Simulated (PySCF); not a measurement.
**Radial density of Cm(78+) (curium, charge +78)**

B3LYP, [Ar], closed-shell 1S. Calculation: PySCF 2.14, in an even-tempered Gaussian basis (16 s from 28 bohr⁻², ratio 2.5; 10 p from 37 bohr⁻², ratio 2.5; 4 d from 140 bohr⁻², ratio 2.7; 4 f from 220 bohr⁻², ratio 2.7); no relativity, point nucleus.

```json
{"r (bohr)": "0.000251", "4πr²ρ (e/bohr)": "0.4812"}
{"r (bohr)": "0.000422", "4πr²ρ (e/bohr)": "1.317"}
{"r (bohr)": "0.000710", "4πr²ρ (e/bohr)": "3.527"}
{"r (bohr)": "0.00119", "4πr²ρ (e/bohr)": "9.093"}
{"r (bohr)": "0.00201", "4πr²ρ (e/bohr)": "22.00"}
{"r (bohr)": "0.00338", "4πr²ρ (e/bohr)": "47.90"}
{"r (bohr)": "0.00568", "4πr²ρ (e/bohr)": "87.46"}
{"r (bohr)": "0.00956", "4πr²ρ (e/bohr)": "120.9"}
{"r (bohr)": "0.0161", "4πr²ρ (e/bohr)": "118.9"}
{"r (bohr)": "0.0270", "4πr²ρ (e/bohr)": "124.5"}
{"r (bohr)": "0.0455", "4πr²ρ (e/bohr)": "157.4"}
{"r (bohr)": "0.0765", "4πr²ρ (e/bohr)": "78.33"}
{"r (bohr)": "0.129", "4πr²ρ (e/bohr)": "74.28"}
{"r (bohr)": "0.216", "4πr²ρ (e/bohr)": "21.46"}
{"r (bohr)": "0.364", "4πr²ρ (e/bohr)": "0.2276"}
```

A non-relativistic calculation at this Z misses sizeable relativistic shifts. Spin-orbit coupling, which splits the p, d and f shells strongly at this Z, is absent.
